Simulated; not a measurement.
The copernicium ion Cn7+, 105 electrons, occupied as [Rn] 5f14 6d(3/2: 3, 5/2: 2) (not the ground configuration). All-electron calculation, Dirac Kohn-Sham, BLYP, spin-unpolarised, spherical densities, finite nucleus; Fermi nuclear charge, rms radius 6.07 fm (estimated from 0.836 A^(1/3) + 0.57 fm). Program: a radial shooting solver on a logarithmic mesh with Libxc functionals.

Spin-orbit splittings of the eigenvalues, e(l+1/2) - e(l-1/2), with zeta = 2 splitting/(2l+1) and mean radii in bohr:

shell  occ.  splitting (eV)  zeta (eV)  <r> j=l-1/2  <r> j=l+1/2
2p        6           10840       7229      0.03121      0.04461
3p        6            2620       1747      0.09861       0.1225
3d       10           447.8      179.1       0.1044       0.1108
4p        6           745.7      497.2       0.2245       0.2681
4d       10           120.5      48.19       0.2595       0.2710
4f       14               ?          ?       0.2503       0.2557
5p        6           213.4      142.3       0.4608       0.5464
5d       10           30.24      12.09       0.5778       0.6034
5f       14           6.384      1.824       0.6985       0.7147
6p        6           46.16      30.77       0.9804        1.185
6d        5           4.717      1.887        1.414        1.479

Estimate the 4f splitting.

Answer. 35.42 eV (zeta = 10.12 eV).

Time and hardware: the run behind this took 0.3 s on one thread (processor not recorded).
